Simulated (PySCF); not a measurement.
Predicted microwave data (PBE0/pcSseg-1 in PySCF (dipole) on a GFN2-xTB geometry, gas phase) for one isomer of C9H7NS:

```
Rotational constants : A = 3304, B = 526.4, C = 463.1 MHz
Dipole components    : |μa| = 2.40 D, |μb| = 0.37 D, |μc| = 0.11 D
Inertial defect      : -21.75 u·Å²
κ                    : -0.96
```

**Question.** Which structure is it? (One computed conformer of each.)
A. `[cH:1]1[cH:2][c:3](-[c:4]2[cH:5][cH:6][s:7][cH:8]2)[cH:9][cH:10][n:11]1` with C2–C3–C4–C5 149°
B. `[SH:1][c:2]1[cH:3][cH:4][c:5]2[cH:6][n:7][cH:8][cH:9][c:10]2[cH:11]1` with H–S1–C2–C3 180°
C. `[cH:1]1[cH:2][cH:3][c:4](-[c:5]2[cH:6][cH:7][cH:8][s:9]2)[n:10][cH:11]1` with C3–C4–C5–C6 180°

**Answer.** A. It is c1cc(-c2ccsc2)ccn1, a near-prolate asymmetric top, point group C1. The candidates at the same level (rigid rotor, commonest isotopes):

```tsv
SMILES	A (MHz)	B (MHz)	C (MHz)	μa (D)	μb (D)	μc (D)	Δ (u·Å²)	point group	rotor
Sc1ccc2cnccc2c1	2833	591.9	489.6	1.80	0.98	0.00	0.00	Cs	near-prolate asymmetric top
c1ccc(-c2cccs2)nc1	2838	632.7	517.4	0.53	1.07	0.00	0.00	Cs	near-prolate asymmetric top
c1cc(-c2ccsc2)ccn1	3304	526.4	463.1	2.40	0.37	0.11	-21.75	C1	near-prolate asymmetric top
```

`c1ccc(-c2cccs2)nc1` has B 20 % too high; `Sc1ccc2cnccc2c1` has A 14 % too low. No structure here is proved a minimum.

Cost: 3 timed runs behind this (PBE0/pcSseg-1 NMR shielding; inputs of 18 atoms) needed 37 to 59 s of wall time each, on one thread (processor not recorded).
